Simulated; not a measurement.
Calculated with an electronic-structure code (gas phase, PBE0-D4/def2-TZVP geometries, no zero-point term in ΔE). CCSD(T)/CBS adds triple-zeta CCSD(T) − MP2 to the extrapolated MP2 energy (def2 sets, frozen cores). Functionals use def2-TZVPP. Elements past krypton have def2 core potentials. For Br, Cd outer-core shells are correlated without core-valence functions, which leaves a few kJ/mol of doubt a bond. Scalar relativity is left out up to krypton. Each species was taken in one conformer, which may not be the lowest.

`CO[Si](O)([SiH3])Br` + `[OH][Cd][Cl]` → `[SiH3][O][Cd][Cl]` + `CO[SiH](O)Br`  (cleavage of the Si–Si bond)

CCSD(T)/CBS gives -25.8 kcal/mol.

**Question.** Another level gave -18.4 kcal/mol. Which?
A. r2SCAN/def2-TZVPP
B. CCSD(T)/def2-TZVPP
C. PBE0-D4/def2-TZVPP
D. PBE-D4/def2-TZVPP

**Answer.** D. PBE-D4 -18.4, r2SCAN -24.5, PBE0-D4 -21.6, CCSD(T)/def2-TZVPP -26.9 kcal/mol.

Largest T1 diagnostic among the species: 0.015.

In def2-TZVPP, CCSD(T) changes the Hartree–Fock value by +8.2 kcal/mol (the triples alone add +1.2 kcal/mol) and MP2 changes it by +6.7 kcal/mol. The D4 term adds +1.6 kcal/mol with B3LYP and +1.0 kcal/mol with PBE0; it sums over pairs of atoms, weighted by their polarisabilities, and B3LYP, whose exchange is more repulsive, gets the larger term. From PBE to PBE0 (25 % exact exchange), in def2-TZVPP and without D4, ΔE moves by −3.2 kcal/mol.

B3LYP here is the variant with VWN-RPA as its local correlation; programs differ in this.

CCSD(T)/CBS has its own doubt, a few kJ/mol and more with outer-core shells, so smaller differences from it don't rank the levels.

Wall times of runs on species here (4 to 13 atoms): PBE-D4/def2-TZVPP single point (4 runs), 1.6 to 4.3 s each on 2 to 4 threads, plus one NVIDIA H100 GPU for one of the runs; PBE0-D4/def2-TZVP vibrational analysis (2 runs), 23 to 79 s each on 2 to 4 threads. They ran on AMD EPYC 7R13 or Arm Neoverse V1 (where recorded). Some hosts and some GPUs were shared, and the program was a development build.
